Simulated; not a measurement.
Geometry (Å), basis def2-TZVPD:
```xyz
7

C     -0.39559     1.04640    -0.09293
C     -1.18815    -0.22778     0.08963
C      0.35181    -0.04602    -0.01413
O      1.41250    -0.69974    -0.00038
H     -0.51136     2.11496    -0.20352
H     -1.74776    -0.67517    -0.74820
H     -1.64931    -0.47743     1.05932
```

Output of a run of the program:

```
WARN dft: RAYON_NUM_THREADS=4 ignored (pool sized by the plan → 4); use --threads N
Functional definition: B2GP-PLYP
integrals: 0.24 GiB planned
1174 factors; integrals over basis functions are off by at most 1.2e-3 eV
mean field: 0.87 GiB planned
mean field evaluation 1: about -5191.8846 eV, gradient 2.7e1 eV
mean field evaluation 2: about -5191.8858 eV, gradient 2.7e1 eV
mean field evaluation 4: about -5193.5334 eV, gradient 2.8e0 eV
mean field evaluation 8: about -5193.5537 eV, gradient 1.5e-1 eV
mean field evaluation 16: about -5193.5537 eV, gradient 4.5e-5 eV
mean field -5193.55372683 eV, -190.8595791439 hartree, gradient 1.7e-6 eV, S^2 0.000000; 0 other end points of the search recorded, 0 dependent functions left out
4 core orbitals not correlated
reference -5193.55385269 eV, -190.8595837690 hartree; 11, 11 occupied and 163, 163 virtual orbitals, 1174 factors
second order -23.02204119 eV of doubles, -0.00000000 eV of singles
Total energy: -5201.84178752 eV, -191.1641597562 hartree
```

Question: Write an input that produces this run.

Answer: One answer among several that fit: 
Input:
```yaml
crystal:
  periodic: [false, false, false]
  atoms:
    - {symbol: C, position_ang: [-0.39558635, 1.04640118, -0.09293006]}
    - {symbol: C, position_ang: [-1.18815432, -0.22778082, 0.08963297]}
    - {symbol: C, position_ang: [0.35181269, -0.04602439, -0.01412671]}
    - {symbol: O, position_ang: [1.41250103, -0.69974199, -0.00038146]}
    - {symbol: H, position_ang: [-0.51136367, 2.11496173, -0.20352438]}
    - {symbol: H, position_ang: [-1.74776241, -0.67517187, -0.74820044]}
    - {symbol: H, position_ang: [-1.64931435, -0.47742971, 1.05931933]}
basis:
  gaussian:
    orbitals: def2-TZVPD
hamiltonian:
  xc: {name: B2GP-PLYP}
total_charge: -1
magnetization: {spin_polarized: false}
correlation: {electrons: outside_noble_gas}
```
